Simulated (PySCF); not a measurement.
# Radial density of Db⁹⁸⁺ (dubnium, charge +98)

M06-2X, [He] 2s2 2p3, high-spin 4S determinant. All numbers are calculated (PySCF 2.14, scalar relativity by spin-free X2C-1e, in an uncontracted even-tempered set (17 s from 99 bohr⁻², ratio 2.2; 13 p from 130 bohr⁻², ratio 2.2; 5 d from 470 bohr⁻², ratio 2.4; 5 f from 700 bohr⁻², ratio 2.4; 4 g from 1100 bohr⁻², ratio 2.4)).

```tsv
r (bohr)	4πr²ρ (e/bohr)	4πr²(ρα − ρβ)
0.0150	90.74	29.8300
0.0253	98.89	58.2228
0.0425	101.7	57.1173
0.0716	29.92	17.1235
0.120	1.042	0.6795
0.202	0.001267	0.0010
```

Densities and radii are taken from the X2C orbitals without a picture-change correction, which distorts them close to the nucleus.

Spin-orbit coupling, which splits the p, d and f shells strongly at this Z, is absent. Spin-orbit coupling is strong in this species (close to jj coupling), so the high-spin LS determinant is a model state, not a physical level.
